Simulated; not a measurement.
Gas-phase electronic energies from the program, PBE0-D4/def2-TZVP geometries. CBS: MP2 limit from def2 TZ/QZ plus the TZ coupled-cluster correction, frozen cores. Functionals use def2-TZVPP. For Ga, Se outer-core shells are correlated without core-valence functions, which leaves a few kJ/mol of doubt a bond. Scalar relativity is left out up to krypton. Each species was taken in one conformer, which may not be the lowest.

Consider the ligand exchange at a Ga–Se bond: `[BH2][GaH][Se]C` + `CCO` → `[BH2][GaH][O]CC` + `C[SeH]`.

`[BH2][GaH][Se]C`:

Z-matrix (Å, degrees):
```
C
Se 1 1.961
H 1 1.088 2 108.4
H 1 1.088 2 108.4 3 119.3
H 1 1.088 2 110.1 3 -120.3
Ga 2 2.321 1 100.7 3 121.3
B 6 2.071 2 118.3 1 179.9
H 6 1.572 2 112.5 1 -0.1
H 7 1.197 6 121.7 2 -89.8
H 7 1.197 6 121.7 2 89.9
```

`CCO`:

```xyz
9

C     0.358   -0.767   -0.344
C    -0.545    0.398    0.003
O    -0.172    1.043    1.203
H     0.010   -1.271   -1.249
H     0.379   -1.493    0.471
H     1.383   -0.429   -0.527
H    -1.567    0.049    0.165
H    -0.577    1.113   -0.831
H     0.731    1.357    1.108
```

`[BH2][GaH][O]CC`:

Cartesian coordinates in Å:
```
B 2.068 -0.557 2.476
Ga 1.368 -0.639 0.523
O 0.129 0.592 0.123
C -0.502 0.685 -1.130
C -1.955 0.273 -1.039
H 1.562 -1.193 3.354
H 3.009 0.117 2.781
H 1.724 -1.579 -0.689
H -0.436 1.727 -1.470
H 0.009 0.071 -1.886
H -2.474 0.872 -0.287
H -2.459 0.411 -2.000
H -2.043 -0.779 -0.756
```

`C[SeH]`:

Z-matrix (Å, degrees):
```
C
Se 1 1.949
H 1 1.088 2 110.6
H 1 1.087 2 110.6 3 -123.3
H 1 1.089 2 106.0 3 118.4
H 2 1.468 1 95.4 3 61.7
```

| level | ΔE (kJ/mol) |
| --- | --- |
| r2SCAN-D4 | 50.3 |
| HF/def2-TZVPP | 44.5 |

**Question.** What does CCSD(T)/CBS give? (An estimate is asked.)

**Answer.** The program gave: +49.7 kJ/mol. The listed levels differ from it by 0.6, -5.2 kJ/mol.

Largest T1 diagnostic among the species: 0.014.

CCSD(T)/CBS has its own doubt, a few kJ/mol and more with outer-core shells, so smaller differences from it don't rank the levels.

Wall times of runs on species here (6 to 13 atoms): PBE0-D4/def2-TZVPP single point (4 runs), 1.5 to 5.5 s each on 2 to 4 threads, plus one NVIDIA H100 GPU for one of the runs; PBE0-D4/def2-TZVP vibrational analysis (3 runs), 43 s to 2 min each on 2 to 4 threads. They ran on AMD EPYC 7R13 or Intel Xeon Platinum 8488C (where recorded). Some hosts and some GPUs were shared, so the times are rough. The program was a development build.
